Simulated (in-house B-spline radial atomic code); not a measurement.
## Ionising the thorium ion Th¹⁰⁺ with different functionals

Computed with an all-electron radial atomic-structure program (B-spline basis): four-component Dirac-Coulomb Hamiltonian, Fermi nucleus of rms radius 5.7848 fm, spin-restricted, spherical fractional occupations for the functionals. The ionisation energy is the difference of two self-consistent energies, [Xe] 4f14 5d10 6s2 → [Xe] 4f14 5d10 6s1, without Breit or QED terms; ε is the level of the shell that loses the electron (mean over j).

Hybrids are left out here: with spherical fractional occupations of an open shell their exact exchange keeps a self-interaction that integer-occupation calculations don't have.

| method | rung | ΔSCF (eV) | -ε(6s) (eV) |
| --- | --- | --- | --- |
| LDA VWN5 | LDA | ? | ? |
| relativistic LDA | LDA | 169.29 | 161.34 |
| LDA PW92 | LDA | 169.64 | 161.68 |
| LDA exchange-only | LDA | 167.90 | 159.93 |
| PBE | GGA | 168.92 | 160.98 |
| PBEsol | GGA | 168.99 | 161.08 |
| BLYP | GGA | 169.07 | 161.07 |
| RPBE | GGA | 168.66 | 160.73 |
| PW91 | GGA | 169.09 | 161.15 |
| BP86 | GGA | 169.05 | 161.16 |
| AM05 | GGA | ? | ? |
| OLYP | GGA | 168.78 | 160.88 |

(1) What does AM05 give?

(2) What does LDA VWN5 give?

(3) How do they compare with the NIST value?

## Answers

(1) ΔSCF 169.03 eV, and -ε(6s) = 161.13 eV.

(2) ΔSCF 169.65 eV, and -ε(6s) = 161.69 eV.

(3) NIST lists 165 eV ± 2.4 (tabulated theory, ground level to ground level). Errors run from +2.90 to +4.65 eV; all lie within about twice that uncertainty, so the table can't rank the methods.

Cost: 12 timed runs behind this needed 3.4 to 4.3 s of wall time each (median 4 s), on one thread (processor not recorded).
